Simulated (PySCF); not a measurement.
How methods differ on the ionisation energy of At⁺

At⁺ [Xe] 4f14 5d10 6s2 6p4 (3P) → At²⁺ [Xe] 4f14 5d10 6s2 6p3 (4S), as a difference of total energies. Calculation: PySCF 2.14, in aug-cc-pVQZ-DK3 (10s9p7d4f2g, 118 functions); scalar relativity by spin-free X2C-1e. The calculations carry no spin-orbit coupling.

```json
{"method": "UHF", "ionisation energy (eV)": "16.656", "difference from reference (eV)": "-1.224"}
{"method": "B3LYP", "ionisation energy (eV)": "17.926", "difference from reference (eV)": "+0.046"}
{"method": "TPSSh", "ionisation energy (eV)": "17.707", "difference from reference (eV)": "-0.173"}
```

Reference: 17.88 ± 0.02 eV (semi-empirical (NIST evaluation); NIST Atomic Spectra Database, ionization energies).

Spin-orbit coupling is strong in these open shells (close to jj coupling). The scalar numbers leave it out and a first-order estimate fails, so it can dominate the gap to the real levels.
